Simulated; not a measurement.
A set of 12 reactions (group exchange), with CCSD(T)/CBS values in kJ/mol:

```
                                                                     reaction     ΔE
                    `C[SiH2]N[SiH](O)O` + `C=N` → `C[SiH2]C=N` + `N[SiH](O)O`   70.2
         `Cl[Si](Cl)(Cl)[SeH]` + `FC(F)F` → `FC(F)(F)[SeH]` + `Cl[SiH](Cl)Cl`  126.4
                           `CC[TeH]` + `CC(=O)N(C)C` → `CCCC(=O)N(C)C` + H₂Te    6.0
                     `OB(F)[NH][GeH3]` + `N=CO` → `N=[C](O)[GeH3]` + `NB(O)F`   33.6
              `B[CH2][AlH][GeH3]` + `C=CCF` → `B/C=C/CF` + `[CH3][AlH][GeH3]`   13.2
                                              `OB(O)S` + BH₃ → `BB(O)S` + H₂O  132.1
                           `N[SiH]([SiH3])S` + `CC` → `CC[SiH3]` + `N[SiH2]S`    8.8
                        `C[SiH](C)[AlH2]` + `C#N` → `C[SiH](C)C#N` + `[AlH3]`  -59.7
                            `B/N=C\OCC` + `C#CCCCCC` → `CCC#CCCCCC` + `BN=CO`  -63.9
  `O[SiH](O)C[SiH](O)F` + `Cl[SiH2]Cl` → `O[SiH](O)C[SiH](Cl)Cl` + `O[SiH2]F`   10.3
                     `[NH2][InH2]` + `NCC1CO1` → `N[CH2][InH][NH2]` + `C1CO1`   18.5
`C/C(Br)=[CH]\[AlH2]` + `FC1C[SiH2]1` → `[AlH2][CH]1C[SiH2]1` + `C/C(Br)=C\F`  -29.0
```

Computed with an electronic-structure code on PBE0-D4/def2-TZVP structures; ΔE is electronic, products minus reactants. CCSD(T)/CBS adds triple-zeta CCSD(T) − MP2 to the extrapolated MP2 energy (def2 sets, frozen cores). This one scheme is used for every species. Double bonds are as drawn, so ΔE can hold a change between cis and trans. Functionals use def2-TZVPP. def2 core potentials past Kr. For Br, Ge, In, Se, Te outer-core shells are correlated without core-valence functions, which leaves a few kJ/mol of doubt a bond. Scalar relativity is left out up to krypton. Each species was taken in one conformer, which may not be the lowest.

Give the mean, mean absolute and largest difference (level minus CCSD(T)/CBS, kJ/mol) for: PBE-D4, r2SCAN-D4, ωB97X-V, B2PLYP, PBE, r2SCAN, PBE0, HF/def2-TZVPP, MP2/def2-TZVPP, CCSD(T)/def2-TZVPP, HF/def2-QZVPP, MP2/def2-QZVPP, MP2/CBS(def2), CCSD/CBS(def2). (Estimate.)

The program gave:
```json
{"level": "PBE-D4", "mean": "-1.5", "mean absolute": "6.7", "largest": "13.9"}
{"level": "r2SCAN-D4", "mean": "-0.7", "mean absolute": "2.9", "largest": "-7.7"}
{"level": "ωB97X-V", "mean": "0.0", "mean absolute": "3.9", "largest": "10.0"}
{"level": "B2PLYP", "mean": "-0.5", "mean absolute": "3.0", "largest": "7.5"}
{"level": "PBE", "mean": "-2.3", "mean absolute": "7.4", "largest": "-14.4"}
{"level": "r2SCAN", "mean": "-0.8", "mean absolute": "3.0", "largest": "-8.8"}
{"level": "PBE0", "mean": "-0.8", "mean absolute": "5.0", "largest": "8.8"}
{"level": "HF/def2-TZVPP", "mean": "2.9", "mean absolute": "11.0", "largest": "28.4"}
{"level": "MP2/def2-TZVPP", "mean": "-0.5", "mean absolute": "3.9", "largest": "-8.5"}
{"level": "CCSD(T)/def2-TZVPP", "mean": "0.3", "mean absolute": "2.2", "largest": "-5.8"}
{"level": "HF/def2-QZVPP", "mean": "2.7", "mean absolute": "11.2", "largest": "28.0"}
{"level": "MP2/def2-QZVPP", "mean": "-0.7", "mean absolute": "4.3", "largest": "-9.0"}
{"level": "MP2/CBS(def2)", "mean": "-0.7", "mean absolute": "4.5", "largest": "9.8"}
{"level": "CCSD/CBS(def2)", "mean": "0.3", "mean absolute": "1.4", "largest": "2.7"}
```

The largest T1 diagnostic in the set is 0.016, for `[NH2][InH2]` (customary mark 0.02).

CCSD(T)/CBS is a level of theory with its own doubt, and the functionals carry their triple-zeta basis error, so these figures describe this set and don't rank the functionals.

Wall-clock times of runs on species here (3 to 25 atoms): PBE-D4/def2-TZVPP single point (48 runs), 0.25 to 14 s each on 2 to 4 threads, plus one NVIDIA H100 GPU for 7 of the runs; r2SCAN-D4/def2-TZVPP single point (48 runs), 0.45 to 25 s each on 2 to 4 threads, plus one NVIDIA H100 GPU for 7 of the runs; wB97X-V/def2-TZVPP single point (48 runs), 0.5 to 31 s each on 2 to 4 threads, plus one NVIDIA H100 GPU for 7 of the runs; MP2/def2-QZVPP single point (36 runs), 5.5 to 47 s each on 2 to 4 threads, plus one NVIDIA H100 GPU for 7 of the runs; PBE0-D4/def2-TZVP relaxation (48 runs), 0.8 s to 2.2 min each on 2 to 4 threads, plus one NVIDIA H100 GPU for 7 of the runs; PBE0-D4/def2-TZVP vibrational analysis (34 runs), 0.8 s to 5.4 min each on 2 to 4 threads, plus one NVIDIA H100 GPU for one of the runs. They ran on various AMD EPYC, Arm Neoverse and Intel Xeon processors (where recorded). Some hosts and some GPUs were shared, and the program was a development build.
